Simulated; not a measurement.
Values are calculated unless marked as measured or tabulated.
Kinetic energies: the exact non-interacting value of the Kohn-Sham orbitals and orbital-free approximations, as 100 (|E| - |E exact|)/|E exact|, negative where the magnitude is too small. Species: Sn4+ [Kr] 4d10; Lr+ [Rn] 5f14 7s2. Level of theory: non-relativistic Kohn-Sham, PBE, spin-polarised, spherical densities, point nucleus (a radial shooting solver on a logarithmic mesh with Libxc functionals). Every spin shell is full or empty, so the densities are truly spherical. Functionals are evaluated on that one density, not self-consistently.

[
 {"functional": "exact (hartree)", "Sn4+": "6019.26", "Lr+": "33556.7"},
 {"functional": "Thomas-Fermi", "Sn4+": "-5.29", "Lr+": "-4.24"},
 {"functional": "von Weizsacker", "Sn4+": "-58.41", "Lr+": "-67.50"},
 {"functional": "TF + vW", "Sn4+": "+36.30", "Lr+": "+28.26"},
 {"functional": "TF + vW/9", "Sn4+": "-0.67", "Lr+": "-0.63"},
 {"functional": "LC94", "Sn4+": "+0.08", "Lr+": "+0.04"},
 {"functional": "APBEK", "Sn4+": "+0.13", "Lr+": "+0.06"},
 {"functional": "revAPBEK", "Sn4+": "+0.31", "Lr+": "+0.18"},
 {"functional": "Perdew 92", "Sn4+": "-0.66", "Lr+": "-0.62"},
 {"functional": "Thakkar", "Sn4+": "-0.56", "Lr+": "-0.84"},
 {"functional": "Pearson", "Sn4+": "-0.91", "Lr+": "-0.76"},
 {"functional": "LKT", "Sn4+": "+19.22", "Lr+": "+14.48"},
 {"functional": "PG1", "Sn4+": "+15.11", "Lr+": "+11.26"},
 {"functional": "DePristo-Kress", "Sn4+": "-0.09", "Lr+": "-0.19"},
 {"functional": "Ernzerhof", "Sn4+": "-0.39", "Lr+": "-0.45"}
]

Of two timed runs behind this, the shorter needed 0.2 s of wall time and the longer 0.37 s, on one thread (processor not recorded).
